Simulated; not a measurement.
Basis sets compared for Sn(vinyl)(NHEt)3 (C₈H₂₁N₃Sn). Charge 0, multiplicity 1. Geometry PBE-D4/def2-SVP. The program on 2 threads of AMD EPYC 7R13 on a shared host and a share (18 GiB) of an NVIDIA H100 80GB HBM3; times are rough, and most runs start from earlier orbitals.

```xyz
33

Sn   -0.007   -0.081    0.025
C    -0.291   -2.218    0.054
C     0.661   -3.024   -0.454
H    -1.217   -2.651    0.475
H     1.593   -2.615   -0.885
H     0.553   -4.125   -0.464
N     2.008    0.142   -0.379
C     2.505    1.431   -0.848
C     2.604    2.533    0.214
H     2.604   -0.249    0.361
H     3.508    1.283   -1.315
H     1.833    1.775   -1.663
H     1.599    2.786    0.617
H     3.041    3.465   -0.201
H     3.241    2.214    1.067
N    -0.775    0.895    1.692
C    -1.523    0.132    2.686
C    -0.699   -0.801    3.584
H    -0.054    1.474    2.142
H    -2.093    0.843    3.331
H    -2.304   -0.462    2.159
H    -0.175   -1.574    2.981
H    -1.336   -1.322    4.330
H     0.074   -0.230    4.142
N    -0.853    0.966   -1.537
C    -1.124    0.320   -2.815
C    -2.322   -0.637   -2.841
H    -1.658    1.508   -1.200
H    -1.274    1.108   -3.592
H    -0.208   -0.227   -3.132
H    -2.167   -1.485   -2.140
H    -2.489   -1.059   -3.855
H    -3.254   -0.113   -2.537
```

In the def2 sets Sn takes a core potential; there is no spin–orbit coupling. Single mean-field runs in def2-TZVP are fitted with def2-universal-jkfit.

Binding counts from free atoms (Sn triplet, C triplet, H doublet, N quartet) in the same basis, without a counterpoise term.

```tsv
level	functions	energy (Eh)	HOMO (eV)	LUMO (eV)	binding per atom (eV)	wall time
PBE-D4/def2-SVP	285	-695.0337	-4.66	-1.29	4.05	4.9 s
PBE0-D4/def2-SVP	285	-695.1094	-6.03	-0.34	3.98	6.5 s
```

Question: Estimate the rows for PBE-D4/def2-TZVP, PBE0-D4/def2-TZVP (with forces).

Answer: 
```csv
level,functions,energy (Eh),HOMO (eV),LUMO (eV),binding per atom (eV),wall time
PBE-D4/def2-TZVP,517,-695.5834,-4.86,-1.48,4.02,6 s
PBE0-D4/def2-TZVP (with forces),517,-695.6466,-6.17,-0.52,3.95,8 s
```
